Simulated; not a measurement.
A set of 12 reactions (group exchange), with CCSD(T)/CBS values in kJ/mol:

```
                                                                    reaction      ΔE
         `C=[C](Br)[AlH][CH3]` + `CO[SiH3]` → `CO[SiH2][AlH][CH3]` + `C=CBr`    31.7
     `C[SiH2]SS` + `C[SiH]1[CH2][AlH]1` → `C[SiH2][SiH]1[CH2][AlH]1` + `CSS`    86.4
   `CO[SiH2]S[SiH2]Cl` + `O=S(=O)(F)F` → `CO[SiH2]S[SiH2]F` + `O=S(=O)(F)Cl`   -14.4
 `C=CS[SiH2]N` + `[CH3][Ga]([F])[SiH3]` → `N[SiH2][Ga]([F])[SiH3]` + `C=CSC`   107.6
        `[CH3][Ga]([CH3])[TeH]` + `B1CS1` → `[TeH]B1CS1` + `[CH3][GaH][CH3]`    71.3
                                         `C[Te]C=N` + CH₄ → `C[Te]C` + `C=N`    19.3
`[SiH3][AlH][Br]` + `F/C=C(\F)C(F)F` → `F[CH](F)[AlH][SiH3]` + `F/C=C(\F)Br`   245.6
       `[F][GeH2][SiH2]S` + `C=C(N)Cl` → `[NH2][GeH2][F]` + `C=C(Cl)[SiH2]S`   -66.6
                     `FCS[SiH2]Cl` + `COC(C)=O` → `CC(=O)O[SiH2]Cl` + `CSCF`   -72.3
                    `CC(F)[TeH]` + `C[SiH](O)F` → `C[Si](O)(F)[TeH]` + `CCF`  -106.7
                                `ClCC(Cl)Cl` + SiH₄ → `[SiH3]CC(Cl)Cl` + HCl   -60.5
           `C[SiH2]OC(C)=O` + `[SH][SnH3]` → `C[SiH2][SnH2][SH]` + `CC(=O)O`    53.1
```

Program: an electronic-structure code. Geometries: PBE0-D4/def2-TZVP. ΔE: electronic, gas phase. CBS: MP2 limit from def2 TZ/QZ plus the TZ coupled-cluster correction, frozen cores. This one scheme is used for every species. Double bonds are as drawn, so ΔE can hold a change between cis and trans. Functionals use def2-TZVPP. B3LYP here is the variant with VWN-RPA as its local correlation; programs differ in this. Elements past krypton have def2 core potentials. For Br, Ga, Ge, Sn, Te outer-core shells are correlated without core-valence functions, which leaves a few kJ/mol of doubt a bond. Scalar relativity is left out up to krypton. One conformer a species, not always the lowest. Close contacts that the SMILES don't draw, and that count in the energies: Al···F 1.99 Å in `F[CH](F)[AlH][SiH3]`.

(1) Give the mean, mean absolute and largest difference (level minus CCSD(T)/CBS, kJ/mol) for: PBE-D4, r2SCAN-D4, PBE0-D4, B3LYP-D4, ωB97X-V, ωB97M-V, B2PLYP, r2SCAN, B3LYP, HF/def2-TZVPP, MP2/def2-TZVPP, SCS-MP2/def2-TZVPP, CCSD/def2-TZVPP, MP2/CBS(def2). (Best estimate.)

The largest T1 diagnostic in the set is 0.016, for `B1CS1` (customary mark 0.02).

CCSD(T)/CBS is a level of theory with its own doubt, and the functionals carry their triple-zeta basis error, so these figures describe this set and don't rank the functionals.

Answers

(1) Computed: 
```json
{"level": "PBE-D4", "mean": "-3.4", "mean absolute": "13.5", "largest": "29.4"}
{"level": "r2SCAN-D4", "mean": "0.7", "mean absolute": "5.9", "largest": "19.1"}
{"level": "PBE0-D4", "mean": "-0.7", "mean absolute": "8.8", "largest": "23.9"}
{"level": "B3LYP-D4", "mean": "0.2", "mean absolute": "5.4", "largest": "14.6"}
{"level": "ωB97X-V", "mean": "0.9", "mean absolute": "4.3", "largest": "10.9"}
{"level": "ωB97M-V", "mean": "1.6", "mean absolute": "3.1", "largest": "7.1"}
{"level": "B2PLYP", "mean": "1.1", "mean absolute": "3.1", "largest": "6.8"}
{"level": "r2SCAN", "mean": "0.8", "mean absolute": "6.0", "largest": "19.8"}
{"level": "B3LYP", "mean": "0.5", "mean absolute": "6.6", "largest": "18.3"}
{"level": "HF/def2-TZVPP", "mean": "7.8", "mean absolute": "12.2", "largest": "45.0"}
{"level": "MP2/def2-TZVPP", "mean": "2.0", "mean absolute": "4.7", "largest": "9.8"}
{"level": "SCS-MP2/def2-TZVPP", "mean": "1.9", "mean absolute": "4.1", "largest": "10.4"}
{"level": "CCSD/def2-TZVPP", "mean": "1.4", "mean absolute": "2.8", "largest": "8.4"}
{"level": "MP2/CBS(def2)", "mean": "1.3", "mean absolute": "4.4", "largest": "10.7"}
```

Wall times of runs on species here (2 to 14 atoms): PBE-D4/def2-TZVPP single point (48 runs), 0.25 to 10 s each on 2 to 4 threads, plus one NVIDIA H100 GPU for 4 of the runs; B3LYP-D4/def2-TZVPP single point (48 runs), 0.25 to 9.5 s each on 2 to 4 threads, plus one NVIDIA H100 GPU for 4 of the runs; B97M-V/def2-TZVPP single point (32 runs), 0.7 to 19 s each on 2 to 4 threads; wB97X-V/def2-TZVPP single point (48 runs), 0.6 to 15 s each on 2 to 4 threads, plus one NVIDIA H100 GPU for 4 of the runs; PBE0-D4/def2-TZVP relaxation (48 runs), 0.65 s to 2.7 min each on 2 to 4 threads, plus one NVIDIA H100 GPU for 4 of the runs; PBE0-D4/def2-TZVP vibrational analysis (32 runs), 1.5 s to 3.6 min each on 2 to 4 threads. They ran on various AMD EPYC and Arm Neoverse processors (where recorded). Some hosts and some GPUs were shared, so the times are rough. The program was a development build.
